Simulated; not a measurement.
A nudged elastic band was laid between two geometries of CH10BNOSi2 (16 atoms, charge 0, multiplicity 1).

Theory: RKS BLYP-D4/cc-pVDZ.

```
movable images  : 7
climbing image  : yes
spring          : 5.0 eV/Å²
optimiser       : quadratic models (default)
start path      : through a guess of the saddle point
force threshold : 0.03 eV/Å
iteration limit : 60
end points      : relaxed
```

Image 0:

```xyz
16
Properties=species:S:1:pos:R:3
B 2.245 -0.478 -1.270
O 1.221 0.368 -0.979
Si -0.302 0.130 -0.179
C -0.654 -1.690 0.189
N -1.487 0.679 -1.362
Si -0.102 1.462 1.774
H 3.200 -0.017 -1.868
H 2.206 -1.652 -0.937
H 0.130 -2.120 0.844
H -0.687 -2.279 -0.750
H -1.629 -1.797 0.709
H -1.496 1.684 -1.575
H -2.454 0.378 -1.190
H 1.028 1.007 2.663
H 0.138 2.903 1.400
H -1.379 1.399 2.576
```

Image 8:

```xyz
16
Properties=species:S:1:pos:R:3
B 2.273 -0.634 -1.139
O 1.295 0.283 -0.910
Si -0.283 0.151 -0.197
C -0.784 -1.640 0.137
N -1.358 0.788 -1.439
Si -0.094 1.460 1.774
H 3.291 -0.244 -1.681
H 2.134 -1.800 -0.807
H -0.074 -2.127 0.834
H -0.803 -2.221 -0.807
H -1.794 -1.678 0.597
H -1.279 1.791 -1.646
H -2.353 0.561 -1.321
H 0.270 2.881 1.425
H -1.414 1.487 2.504
H 0.950 0.920 2.719
```

**Question.** What changes between the two ends?

**Answer.** No bond is made or broken. The dihedral N5–Si3–Si6–H14 goes from -174 to -53°. The two ends are copies of one structure, up to a mirror image or an exchange of like atoms.

**Question.** Give the energies along the band, and the barrier.

**Answer.** It converged. The highest image is number 4 of 0 to 8, 0.049 eV above the ends, which have the same energy within 2 meV. A vibrational analysis at the climbing image gives one clearly imaginary mode, 101i cm⁻¹: a first-order saddle point.

```
image  path coordinate (Å)  energy (eV)  dihedral N5–Si3–Si6–H14 (°)
    0                 0.00        0.000                         -174
    1                 0.62        0.008                         -159
    2                 1.25        0.025                         -145
    3                 1.87        0.042                         -129
    4                 2.49        0.049                         -114
    5                 3.10        0.042                          -98
    6                 3.71        0.024                          -83
    7                 4.32        0.007                          -68
    8                 4.93        0.000                          -53
```

**Question.** What is the geometry of the highest image?

**Answer.** 
```xyz
16
Properties=species:S:1:pos:R:3
B 2.278 -0.616 -1.141
O 1.290 0.293 -0.931
Si -0.285 0.164 -0.211
C -0.784 -1.630 0.112
N -1.361 0.798 -1.455
Si -0.093 1.438 1.801
H 3.286 -0.229 -1.702
H 2.157 -1.773 -0.772
H -0.067 -2.121 0.799
H -0.812 -2.203 -0.836
H -1.788 -1.673 0.583
H -1.301 1.806 -1.645
H -2.352 0.555 -1.337
H 1.289 2.012 1.973
H -1.081 2.579 1.803
H -0.398 0.577 3.003
```

**Question.** What are the harmonic wavenumbers there?

**Answer.** 101i, 41, 105, 134, 140, 151, 178, 222, 241, 279, 324, 407, 478, 486, 502, 617, 695, 727, 774, 824, 855, 886, 914, 917, 988, 1033, 1185, 1231, 1331, 1389, 1392, 1525, 2105, 2118, 2132, 2456, 2539, 2954, 3031, 3046, 3406, 3489 cm⁻¹.

The band took 23 iterations and of the order of 21 core-minutes.

Run time: 10 min on 2 threads of Arm Neoverse V1, with other jobs on the host, peak memory 0.22 GiB.
